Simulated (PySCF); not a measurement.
PySCF input for CH6GeO3, SMILES [CH3][Ge]([OH])([OH])[OH], M06-2X/def2-TZVP. Geometry: B3LYP-D3(BJ)/def2-SVP. Other conformers were not sampled.

```python
import numpy as np
from pyscf import gto, scf, dft, lo
from pyscf.data import radii
from pyscf.prop.polarizability import rks as pol

mol = gto.M(
    atom='''
    C    -0.00000001    0.00000000   -1.94838301
    Ge    0.00000000   -0.00000000   -0.01769578
    O    -0.85140208   -1.42209393    0.63930154
    O    -0.80586843    1.44838280    0.63930154
    O     1.65727051   -0.02628886    0.63930154
    H    -0.98995655   -0.30386816   -2.31702352
    H     0.23182073    1.00926160   -2.31702353
    H     0.75813581   -0.70539345   -2.31702353
    H    -0.30130019   -1.88227063    1.28813223
    H    -1.47944409    1.20206894    1.28813223
    H     1.78074428    0.68020170    1.28813223
    ''',
    basis='def2-TZVP',
    charge=0,
    spin=0,
    symmetry=True,
    max_memory=1600,
    verbose=4,
)
mf = dft.RKS(mol, xc='m06-2x').density_fit(auxbasis='def2-universal-jkfit')
mf.grids.level = 4
mf.conv_tol = 1e-10
mf.max_cycle = 100
mf.kernel()
mf.analyze()

# [left out here: the lines that compute and print the populations, bond orders and multipoles]
```

Program output:

```
PySCF version 2.14.0

[INPUT] verbose = 4
[INPUT] num. atoms = 11
[INPUT] num. electrons = 68
[INPUT] charge = 0
[INPUT] spin (= nelec alpha-beta = 2S) = 0
[INPUT] symmetry True subgroup None
[INPUT] Mole.unit = angstrom
[INPUT] Symbol           X                Y                Z      unit          X                Y                Z       unit  Magmom
[INPUT]  1 C     -0.000000010000   0.000000000000  -1.948383010000 AA   -0.000000018897   0.000000000000  -3.681910274656 Bohr   0.0
[INPUT]  2 Ge     0.000000000000   0.000000000000  -0.017695780000 AA    0.000000000000   0.000000000000  -0.033440177761 Bohr   0.0
[INPUT]  3 O     -0.851402080000  -1.422093930000   0.639301540000 AA   -1.608916753085  -2.687368051106   1.208104821613 Bohr   0.0
[INPUT]  4 O     -0.805868430000   1.448382800000   0.639301540000 AA   -1.522870625133   2.737046815531   1.208104821613 Bohr   0.0
[INPUT]  5 O      1.657270510000  -0.026288860000   0.639301540000 AA    3.131787378218  -0.049678745527   1.208104821613 Bohr   0.0
[INPUT]  6 H     -0.989956550000  -0.303868160000  -2.317023520000 AA   -1.870746754719  -0.574227600376  -4.378539876976 Bohr   0.0
[INPUT]  7 H      0.231820730000   1.009261600000  -2.317023530000 AA    0.438077689697   1.907228012040  -4.378539895873 Bohr   0.0
[INPUT]  8 H      0.758135810000  -0.705393450000  -2.317023530000 AA    1.432669046125  -1.333000430562  -4.378539895873 Bohr   0.0
[INPUT]  9 H     -0.301300190000  -1.882270630000   1.288132230000 AA   -0.569374840379  -3.556975983013   2.434217126925 Bohr   0.0
[INPUT] 10 H     -1.479444090000   1.202068940000   1.288132230000 AA   -2.795744146706   2.271581079446   2.434217126925 Bohr   0.0
[INPUT] 11 H      1.780744280000   0.680201700000   1.288132230000 AA    3.365118987086   1.285394922464   2.434217126925 Bohr   0.0

nuclear repulsion = 428.902961120993
point group symmetry = C3, use subgroup C1
symmetry origin: [-1.94530631e-09  2.22320719e-09  1.38950446e-09]
symmetry axis x: [ 9.75266696e-01 -2.21031380e-01 -7.93568738e-09]
symmetry axis y: [ 2.21031380e-01  9.75266696e-01 -8.11844113e-09]
symmetry axis z: [9.53384188e-09 6.16360946e-09 1.00000000e+00]
num. orbitals of irrep A = 208
number of shells = 84
number of NR pGTOs = 332
number of NR cGTOs = 208
basis = def2-TZVP
ecp = {}


[settings echo left out]
init E= -2344.09072469073
  HOMO = -0.374103860237888  LUMO = -0.0393056741254441  gap/eV = 9.11032
cycle= 1 E= -2344.31344459567  delta_E= -0.223  |g|= 1.12  |ddm|= 2.52
  HOMO = -0.26890538233657  LUMO = 0.0486991379401474  gap/eV = 8.64246
cycle= 2 E= -2344.22671226031  delta_E= 0.0867  |g|= 1.38  |ddm|= 1.27
  HOMO = -0.369423656401013  LUMO = 0.0306707293035444  gap/eV = 10.88712
cycle= 3 E= -2344.52061740007  delta_E= -0.294  |g|= 0.0587  |ddm|= 0.711
  HOMO = -0.372371939306683  LUMO = 0.0326662464663201  gap/eV = 11.02165
cycle= 4 E= -2344.52115636704  delta_E= -0.000539  |g|= 0.03  |ddm|= 0.0535
  HOMO = -0.370967405607886  LUMO = 0.032707571422506  gap/eV = 10.98456
cycle= 5 E= -2344.52133486714  delta_E= -0.000179  |g|= 0.0062  |ddm|= 0.0232
  HOMO = -0.371310834228891  LUMO = 0.0325086396390901  gap/eV = 10.98849
cycle= 6 E= -2344.52134288275  delta_E= -8.02e-06  |g|= 0.000879  |ddm|= 0.00505
  HOMO = -0.371368012874942  LUMO = 0.032513279826091  gap/eV = 10.99017
cycle= 7 E= -2344.52134301528  delta_E= -1.33e-07  |g|= 0.000321  |ddm|= 0.000932
  HOMO = -0.371321055377739  LUMO = 0.0325261308293179  gap/eV = 10.98924
cycle= 8 E= -2344.52134303371  delta_E= -1.84e-08  |g|= 9.28e-05  |ddm|= 0.000282
  HOMO = -0.371327306076132  LUMO = 0.0325230149466407  gap/eV = 10.98933
cycle= 9 E= -2344.52134303524  delta_E= -1.53e-09  |g|= 1.77e-05  |ddm|= 0.000103
  HOMO = -0.371328119249354  LUMO = 0.0325226201364757  gap/eV = 10.98934
cycle= 10 E= -2344.52134303534  delta_E= -9.78e-11  |g|= 3.28e-06  |ddm|= 2.09e-05
  HOMO = -0.371327657334154  LUMO = 0.0325228108721447  gap/eV = 10.98933
Extra cycle  E= -2344.52134303534  delta_E= -1.82e-12  |g|= 2.14e-06  |ddm|= 6.26e-06
converged SCF energy = -2344.52134303534
**** SCF Summaries ****
Total Energy =                       -2344.521343035340578
Nuclear Repulsion Energy =             428.902961120992586
One-electron Energy =                -4116.425293843034524
Two-electron Energy =                 1343.000989686701359
Two-electron Coulomb Energy =         1455.612536118575463
DFT Exchange-Correlation Energy =     -112.611546431874075
HOMO-LUMO gap [eV] =                    10.989330984719329
**** MO energy ****
MO #1   energy= -401.052680914498  occ= 2
MO #2   energy= -50.557628723988   occ= 2
MO #3   energy= -45.0820162518139  occ= 2
MO #4   energy= -45.0820162114319  occ= 2
MO #5   energy= -45.08122432988    occ= 2
MO #6   energy= -19.6225256602845  occ= 2
MO #7   energy= -19.6225205773552  occ= 2
MO #8   energy= -19.6225077536387  occ= 2
MO #9   energy= -10.5406367334971  occ= 2
MO #10  energy= -6.52947919770544  occ= 2
MO #11  energy= -4.69434993858272  occ= 2
[...]
pop of  1 Ge 2s           1.99964
pop of  1 Ge 3s           1.99861
pop of  1 Ge 4s           0.87302
pop of  1 Ge 5s           0.00409
pop of  1 Ge 6s           0.00139
pop of  1 Ge 2px          1.99996
pop of  1 Ge 2py          1.99996
pop of  1 Ge 2pz          1.99996
pop of  1 Ge 3px          1.99981
pop of  1 Ge 3py          1.99981
pop of  1 Ge 3pz          1.99982
pop of  1 Ge 4px          0.45806
pop of  1 Ge 4py          0.45806
pop of  1 Ge 4pz          0.64130
pop of  1 Ge 5px          0.01075
pop of  1 Ge 5py          0.01075
pop of  1 Ge 5pz          0.00672
pop of  1 Ge 6px          0.00017
pop of  1 Ge 6py          0.00017
pop of  1 Ge 6pz          0.00013
pop of  1 Ge 3dxy         1.99972
pop of  1 Ge 3dyz         1.99977
pop of  1 Ge 3dz^2        1.99975
pop of  1 Ge 3dxz         1.99977
pop of  1 Ge 3dx2-y2      1.99972
pop of  1 Ge 4dxy         0.00677
pop of  1 Ge 4dyz         0.00530
pop of  1 Ge 4dz^2        0.00858
pop of  1 Ge 4dxz         0.00530
pop of  1 Ge 4dx2-y2      0.00677
pop of  1 Ge 5dxy         0.00250
pop of  1 Ge 5dyz         0.00206
pop of  1 Ge 5dz^2        0.00285
pop of  1 Ge 5dxz         0.00206
pop of  1 Ge 5dx2-y2      0.00250
pop of  1 Ge 6dxy         0.00057
pop of  1 Ge 6dyz         0.00044
pop of  1 Ge 6dz^2        0.00027
pop of  1 Ge 6dxz         0.00044
pop of  1 Ge 6dx2-y2      0.00057
pop of  1 Ge 4f-3         0.00217
pop of  1 Ge 4f-2         0.00078
pop of  1 Ge 4f-1         0.00164
pop of  1 Ge 4f+0         0.00081
pop of  1 Ge 4f+1         0.00164
pop of  1 Ge 4f+2         0.00078
pop of  1 Ge 4f+3         0.00067
pop of  2 O 1s            1.99998
pop of  2 O 2s            1.67017
pop of  2 O 3s            0.00318
pop of  2 O 4s            0.00085
pop of  2 O 5s            0.00008
pop of  2 O 2px           1.74716
pop of  2 O 2py           1.64972
pop of  2 O 2pz           1.68170
pop of  2 O 3px           0.00408
pop of  2 O 3py           0.00483
pop of  2 O 3pz           0.00519
pop of  2 O 4px           0.00086
pop of  2 O 4py           0.00083
pop of  2 O 4pz           0.00043
pop of  2 O 3dxy          0.00273
pop of  2 O 3dyz          0.00127
pop of  2 O 3dz^2         0.00097
pop of  2 O 3dxz          0.00344
pop of  2 O 3dx2-y2       0.00208
pop of  2 O 4dxy          0.00020
pop of  2 O 4dyz          0.00014
pop of  2 O 4dz^2         0.00009
pop of  2 O 4dxz          0.00017
pop of  2 O 4dx2-y2       0.00020
pop of  2 O 4f-3          0.00002
pop of  2 O 4f-2          0.00035
pop of  2 O 4f-1          0.00020
pop of  2 O 4f+0          0.00009
pop of  2 O 4f+1          0.00008
pop of  2 O 4f+2          0.00012
pop of  2 O 4f+3          0.00005
pop of  3 O 1s            1.99998
pop of  3 O 2s            1.67017
pop of  3 O 3s            0.00318
pop of  3 O 4s            0.00085
pop of  3 O 5s            0.00008
pop of  3 O 2px           1.64895
pop of  3 O 2py           1.74793
pop of  3 O 2pz           1.68170
pop of  3 O 3px           0.00484
pop of  3 O 3py           0.00406
pop of  3 O 3pz           0.00519
pop of  3 O 4px           0.00052
pop of  3 O 4py           0.00117
pop of  3 O 4pz           0.00043
pop of  3 O 3dxy          0.00268
pop of  3 O 3dyz          0.00262
pop of  3 O 3dz^2         0.00097
pop of  3 O 3dxz          0.00210
pop of  3 O 3dx2-y2       0.00213
pop of  3 O 4dxy          0.00021
pop of  3 O 4dyz          0.00020
pop of  3 O 4dz^2         0.00009
pop of  3 O 4dxz          0.00012
pop of  3 O 4dx2-y2       0.00019
pop of  3 O 4f-3          0.00002
pop of  3 O 4f-2          0.00023
pop of  3 O 4f-1          0.00001
pop of  3 O 4f+0          0.00009
pop of  3 O 4f+1          0.00027
pop of  3 O 4f+2          0.00023
pop of  3 O 4f+3          0.00005
pop of  4 O 1s            1.99998
pop of  4 O 2s            1.67017
pop of  4 O 3s            0.00318
pop of  4 O 4s            0.00085
pop of  4 O 5s            0.00008
pop of  4 O 2px           1.69921
pop of  4 O 2py           1.69766
pop of  4 O 2pz           1.68170
pop of  4 O 3px           0.00444
pop of  4 O 3py           0.00447
pop of  4 O 3pz           0.00519
pop of  4 O 4px           0.00116
pop of  4 O 4py           0.00054
pop of  4 O 4pz           0.00043
pop of  4 O 3dxy          0.00181
pop of  4 O 3dyz          0.00318
pop of  4 O 3dz^2         0.00097
pop of  4 O 3dxz          0.00153
pop of  4 O 3dx2-y2       0.00301
pop of  4 O 4dxy          0.00019
pop of  4 O 4dyz          0.00013
pop of  4 O 4dz^2         0.00009
pop of  4 O 4dxz          0.00018
pop of  4 O 4dx2-y2       0.00021
pop of  4 O 4f-3          0.00002
pop of  4 O 4f-2          0.00012
pop of  4 O 4f-1          0.00021
pop of  4 O 4f+0          0.00009
pop of  4 O 4f+1          0.00007
pop of  4 O 4f+2          0.00035
pop of  4 O 4f+3          0.00005
pop of  5 H 1s            0.85216
pop of  5 H 2s            0.00397
pop of  5 H 3s            0.00243
pop of  5 H 2px           0.00049
pop of  5 H 2py           0.00005
pop of  5 H 2pz           0.00019
pop of  6 H 1s            0.85216
pop of  6 H 2s            0.00397
pop of  6 H 3s            0.00243
pop of  6 H 2px           0.00003
pop of  6 H 2py           0.00052
pop of  6 H 2pz           0.00019
pop of  7 H 1s            0.85217
pop of  7 H 2s            0.00397
pop of  7 H 3s            0.00243
pop of  7 H 2px           0.00030
pop of  7 H 2py           0.00025
pop of  7 H 2pz           0.00019
pop of  8 H 1s            0.63593
pop of  8 H 2s            0.00772
pop of  8 H 3s            0.00530
pop of  8 H 2px           0.00145
pop of  8 H 2py           0.00138
pop of  8 H 2pz           0.00135
pop of  9 H 1s            0.63593
pop of  9 H 2s            0.00772
pop of  9 H 3s            0.00530
pop of  9 H 2px           0.00133
pop of  9 H 2py           0.00150
pop of  9 H 2pz           0.00135
pop of  10 H 1s           0.63593
pop of  10 H 2s           0.00772
pop of  10 H 3s           0.00530
pop of  10 H 2px          0.00147
pop of  10 H 2py          0.00137
pop of  10 H 2pz          0.00135
 [note: PySCF takes these on meta-Lowdin orbitals]
 ** Mulliken atomic charges  **
charge of    0C =     -0.60264
charge of    1Ge =      1.48367
charge of    2O =     -0.78126
charge of    3O =     -0.78126
charge of    4O =     -0.78125
charge of    5H =      0.14071
charge of    6H =      0.14070
charge of    7H =      0.14070
charge of    8H =      0.34688
charge of    9H =      0.34687
charge of   10H =      0.34687
Dipole moment(X, Y, Z, Debye): -0.00006,  0.00000,  0.49812
Mulliken charges [-0.5546  0.9331 -0.6306 -0.6306 -0.6306  0.1711  0.1711  0.1711  0.3334
  0.3334  0.3334] spin [0. 0. 0. 0. 0. 0. 0. 0. 0. 0. 0.]
lowdin charges [-0.4809  0.3364 -0.2594 -0.2594 -0.2594  0.136   0.136   0.136   0.1716
  0.1716  0.1716] spin [0. 0. 0. 0. 0. 0. 0. 0. 0. 0. 0.]
meta_lowdin charges [-0.6026  1.4837 -0.7813 -0.7813 -0.7813  0.1407  0.1407  0.1407  0.3469
  0.3469  0.3469] spin [0. 0. 0. 0. 0. 0. 0. 0. 0. 0. 0.]
IAO charges [-0.7389  1.5774 -0.8137 -0.8137 -0.8137  0.1692  0.1692  0.1692  0.365
  0.365   0.365 ] spin [0. 0. 0. 0. 0. 0. 0. 0. 0. 0. 0.]
bond order C1-Ge2: Mayer 1.013, Wiberg (Lowdin) 1.144
bond order Ge2-O3: Mayer 1.019, Wiberg (Lowdin) 1.421
bond order Ge2-O4: Mayer 1.019, Wiberg (Lowdin) 1.421
bond order Ge2-O5: Mayer 1.019, Wiberg (Lowdin) 1.421
bond order C1-H6: Mayer 0.941, Wiberg (Lowdin) 0.908
bond order C1-H7: Mayer 0.941, Wiberg (Lowdin) 0.908
bond order C1-H8: Mayer 0.941, Wiberg (Lowdin) 0.908
bond order O3-H9: Mayer 0.876, Wiberg (Lowdin) 1.044
bond order O4-H10: Mayer 0.876, Wiberg (Lowdin) 1.044
bond order O5-H11: Mayer 0.876, Wiberg (Lowdin) 1.044
dipole / D [-1.000e-04  0.000e+00  4.981e-01] traceless quadrupole (Buckingham) / D A [[-4.5227e+00 -0.0000e+00  2.0000e-04]
 [-0.0000e+00 -4.5230e+00 -1.0000e-04]
 [ 2.0000e-04 -1.0000e-04  9.0457e+00]]
ESP charges [-0.7003  1.2766 -0.7825 -0.7863 -0.7844  0.1874  0.1876  0.1867  0.4033
  0.4064  0.4054]
Isotropic polarizability 48.4149906258
Polarizability anisotropy 6.25514456023
```

Self-consistency was reached.
